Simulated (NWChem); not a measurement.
```
               SMILES   formula       geometry optimised at
-  ------------------  --------  --------------------------
A  [SH][In]([SH])[Cl]  InH2S2Cl               PBE0/def2-SVP
B            Br[Te]Br     TeBr2               PBE0/def2-SVP
C        [OH2]->[AuH]     AuH3O         PBE-D3(BJ)/def2-SVP
D     [OH2]->[Cu][OH]    CuH3O2  B3LYP/6-31G* (spherical d)
```

### Question
Rank by dipole moment, lowest first, as NWChem gives it at M06/def2-SVP; def2 core potentials past Kr. Flexible species stand in one conformer each, which need not be the lowest.

### Answer
B (1.84 D), A (3.03 D), C (4.89 D), D (6.48 D)
